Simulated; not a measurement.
K18+, 1 electrons, occupied as 1s1.

Calculated with a radial shooting solver on a logarithmic mesh with Libxc functionals: Dirac Kohn-Sham, PBE, spin-unpolarised, spherical densities, finite nucleus; Fermi nuclear charge, rms radius 3.4349 fm.

Energy parts (eV):
total: -4905.663
kinetic: 4953.102
electron-nucleus: -9888.488
Hartree: 162.042
exchange-correlation: -132.319

Orbitals (lengths in bohr, moments of r in powers of bohr; <r^-3> diverges for s and p1/2; r(90%) holds 90 % of the orbital's charge):
orbital  occ.  eigenvalue (eV)  <r^-3>     <r^2>  r(90%)
1s1/2       1        -4778.488       -  0.008308   0.140

The highest occupied level is 1s1/2 at -4778.5 eV. For comparison, the ionisation energy in NIST's Atomic Spectra Database is 4934.0 eV (theoretical). In exact Kohn-Sham theory the highest level is minus the ionisation energy, but local and semilocal functionals leave it too shallow, through self-interaction and a potential that decays too fast; potentials with the right tail come closer. The electron density at the nucleus is 2483 e/bohr^3. Summed over all electrons, <r^2> = 0.008308 bohr^2, which gives a Langevin (diamagnetic) susceptibility term of -0.00658 x 10^-6 cm^3/mol. The density falls to 0.001 e/bohr^3 at r = 0.39 bohr.

Beside tabulated values, note that spin-unpolarised runs miss the spin-polarisation part of the exchange energy of open shells.

The run behind this took 0.02 s of wall time on one thread (processor not recorded).
